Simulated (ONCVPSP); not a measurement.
Logarithmic derivatives: Th (Z = 90), ONCV

```
Element                 : thorium
Generator               : ONCVPSP 4.0.1
Type                    : optimised norm-conserving Vanderbilt (ONCV)
Functional              : PBE
Relativity              : scalar-relativistic
Frozen core             : [Xe] 4f14 5d10
Valence charge          : 12
Reference configuration : 6s2 6p6 6d2 7s2
Partial waves           : 6s+7s: rc 2.40 bohr, ncon 5, nbas 9, qcut 4.2 1/bohr, 2 projectors; 6p: rc 2.25 bohr, ncon 4, nbas 8, qcut 5.3 1/bohr, 2 projectors, debl 2.8 Ha; 6d: rc 3.20 bohr, ncon 4, nbas 7, qcut 3.1 1/bohr, 2 projectors, debl 2.4 Ha; f scattering state at 0.21 Ha: rc 3.30 bohr, ncon 4, nbas 7, qcut 3.9 1/bohr, 2 projectors, debl 3.3 Ha
Local potential         : polynomial inside 2.05 bohr (lpopt 5, dvloc0 3 Ha)
Core correction         : none
```

In the f channel the program set the typed energies aside and used -0.140, 3.160 Ha.

The phase is arctan(r·R′/R) of the radial function R(r), unwrapped; energies in Ha, scanned from -3 to 5 Ha. A pole is an energy at which the radial function vanishes at the test radius. The pseudo phase is shifted by a multiple of π to meet the all-electron one at the reference energy, and phase errors are pseudo minus all-electron; the curves can meet again beyond the range given. Levels narrower than the energy grid can be missing from the lists of poles.

For each channel, where are the poles, and over which energies does the pseudopotential scatter like the atom?

```csv
channel,radius (bohr),reference energy (Ha),"poles, all-electron","poles, pseudo",unbroken range about the reference energy with phases within 0.05 rad,phase error 1 Ha above the reference energy (rad)
s,2.44,-0.16,"-1.46, 3.28","-1.46, 3.07",below 3.7,-0.004
p,2.29,-0.86,-0.07,-0.07,the whole range,-0.000
d,3.25,-0.11,"0.28, 2.85","0.28, 2.85",below 4.0,-0.003
f,3.35,-0.14,"-0.10, 1.54, 4.19","-0.08, 3.74",-0.1 to -0.1,+2.535
```

Phases in the p channel:

```tsv
E (Ha)	all-electron	pseudo
-2.98	1.273	1.272
-2.76	1.245	1.244
-2.54	1.207	1.206
-2.32	1.155	1.155
-2.10	1.078	1.077
-1.88	0.951	0.950
-1.66	0.712	0.711
-1.44	0.208	0.207
-1.22	-0.552	-0.553
-1.00	-1.049	-1.049
-0.78	-1.287	-1.287
-0.56	-1.417	-1.417
-0.34	-1.499	-1.500
-0.12	-1.559	-1.560
0.10	-1.607	-1.608
0.32	-1.650	-1.650
0.54	-1.691	-1.692
0.76	-1.734	-1.734
0.98	-1.783	-1.784
1.20	-1.844	-1.844
1.42	-1.926	-1.926
1.64	-2.050	-2.050
1.86	-2.261	-2.261
2.08	-2.659	-2.659
2.30	-3.301	-3.303
2.52	-3.852	-3.855
2.74	-4.152	-4.155
2.96	-4.314	-4.317
3.18	-4.412	-4.416
3.40	-4.478	-4.482
3.62	-4.525	-4.529
3.84	-4.560	-4.565
4.06	-4.589	-4.594
4.28	-4.612	-4.618
4.50	-4.631	-4.639
4.72	-4.649	-4.658
4.94	-4.664	-4.674
```

Time and hardware: the ONCVPSP run behind this took 11 s of wall time on one thread (processor not recorded). Launch command: `oncvpsp.x < Th.dat > Th.out`.
